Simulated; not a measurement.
Reactions of CH5ClSi, SMILES `C[SiH2]Cl`.

Isolated molecules relaxed with PBE0-D4/def2-TZVP; ΔE leaves out vibrations. CBS: MP2 limit from def2 TZ/QZ plus the TZ coupled-cluster correction, frozen cores. This one scheme is used for every species, atoms too. DFT in def2-TZVPP. Open shells (•) are unrestricted, without spin–orbit coupling. Spin–orbit coupling would lower the free atoms: a little for F. Each species was taken in one conformer, which may not be the lowest.

```
                                                                         reaction  B2PLYP (kJ/mol)  PBE-D4 (kJ/mol)  r2SCAN-D4 (kJ/mol)  CCSD/CBS(def2) (kJ/mol)  CCSD(T)/CBS(def2) (kJ/mol)
                        `C[SiH2]Cl` + `C[NH][AlH2]` → `C[SiH2][N](C)[AlH2]` + HCl               54               51                  53                       50                          47
                                     `C[SiH2]Cl` → `[CH2]` (triplet) + `[SiH3]Cl`              476              493                 466                      474                         486
                                                   `C[SiH2]Cl` → H• + `C[SiH]Cl`•              399              379                 387                      411                         411
                                                   `C[SiH2]Cl` → `CCl` + `[SiH2]`              399              401                 427                      401                         405
        `C[SiH2]Cl` + `C=C[SiH](F)N[SiH2]F` → `C=C[SiH](F)N[SiH2]Cl` + `C[SiH2]F`                8                6                   7                        7                           7
`C[SiH2]Cl` + `[AlH2][B]([SiH3])[SiH3]` → `C[SiH2][B]([AlH2])[SiH3]` + `[SiH3]Cl`               13               13                  13                       12                          11
                                `C[SiH2]Cl` + `C#CCCCl` → `C#CC[SiH2]C` + `ClCCl`              140              127                 137                      144                         141
                                        `C[SiH2]Cl` + `CCS` → `CCS[SiH2]Cl` + CH₄              -60              -68                 -66                      -61                         -64
                                        `C[SiH2]Cl` + F• → `[CH2][SiH2]Cl`• + H–F             -131             -146                -138                     -135                        -138
                              `C[SiH2]Cl` + `C[SiH2]N` → `C[SiH2]N[SiH2]Cl` + CH₄              -75              -71                 -76                      -76                         -77
```

Largest T1 diagnostic: 0.015, for `[AlH2][B]([SiH3])[SiH3]`.

Wall-clock times of runs on species here (2 to 15 atoms): PBE-D4/def2-TZVPP single point (24 runs), 0.2 to 3.9 s each on 2 to 4 threads, plus one NVIDIA H100 GPU for 2 of the runs; r2SCAN-D4/def2-TZVPP single point (24 runs), 0.5 to 7.5 s each on 2 to 4 threads, plus one NVIDIA H100 GPU for 2 of the runs; CCSD(T)/def2-TZVPP single point (24 runs), 0.25 s to 19 min each on 2 to 4 threads, plus one NVIDIA H100 GPU for 4 of the runs; PBE0-D4/def2-TZVP vibrational analysis (16 runs), 0.9 s to 4.1 min each on 2 to 4 threads. They ran on various AMD EPYC, Arm Neoverse and Intel Xeon processors (where recorded). Some hosts and some GPUs were shared, and the program was a development build.
